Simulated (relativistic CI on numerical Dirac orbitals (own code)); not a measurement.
Radial parameters of Hs IX

These numbers are calculated, not measured: Dirac-Coulomb-Breit CI, orbitals from a KLI potential per configuration, a model potential for QED, unscaled Slater integrals (own radial code, finite nucleus).

Slater integrals F^k, G^k are unscaled and averaged over j, outside the closed core [Xe] 4f14 5d10; ζ comes from projecting the Hamiltonian with its Breit term on Σ l·s of the shell.

- 5f¹⁴6s²6p⁵6d: ζ(6p) = 187470, F^2(6p,6d) = 71741, G^1(6p,6d) = 79497, G^3(6p,6d) = 51175, ζ(6d) = 10405 cm⁻¹; <r>(6p) = 1.209, <r^2>(6p) = 1.636, <r>(6d) = 1.552, <r^2>(6d) = 2.685 (bohr units).
- 5f¹³6s²6p⁶6d: ζ(5f) = 10157, F^2(5f,6d) = 52684, F^4(5f,6d) = 27747, G^1(5f,6d) = 19459, G^3(5f,6d) = 17740, G^5(5f,6d) = 14418, ζ(6d) = 10527 cm⁻¹; <r>(5f) = 0.7814, <r^2>(5f) = 0.7093, <r>(6d) = 1.537, <r^2>(6d) = 2.633 (bohr units).
- 5f¹⁴6s²6p⁵6f: ζ(6p) = 190240, F^2(6p,6f) = 38390, G^2(6p,6f) = 17578, G^4(6p,6f) = 12742, ζ(6f) = 768.58 cm⁻¹; <r>(6p) = 1.204, <r^2>(6p) = 1.621, <r>(6f) = 2.256, <r^2>(6f) = 5.68 (bohr units).

In this model ζ of a weakly bound d, f or g electron outside closed shells comes out too small, for d by up to a factor of two or three and at times with the wrong sign; that of an outer p electron is too small as well.

Averages of the first 10 configurations, taken without configuration mixing, which lowers the lowest level and can move excited configurations by several eV; other configurations of the list can lie among them:

```csv
Configuration,Parity,States,Average energy above the lowest level (eV)
5f¹⁴6s²6p⁶,even,1,0.0
5f¹⁴6s²6p⁵6d,odd,60,55.5
5f¹³6s²6p⁶6d,odd,140,51.4
5f¹⁴6s²6p⁵6f,even,84,96.4
5f¹³6s²6p⁶7s,odd,28,62.7
5f¹⁴6s²6p⁵7s,odd,12,66.0
5f¹³6s²6p⁶5g,odd,252,111.1
5f¹⁴6s6p⁶6d,even,20,116.8
5f¹⁴6s²6p⁵6g,odd,108,127.3
5f¹³6s²6p⁶7p,even,84,80.3
```

Timing: the calculation behind this needed 1.5 s of wall time on one thread of Arm Neoverse V2. The host was shared with other jobs, which can slow a run.
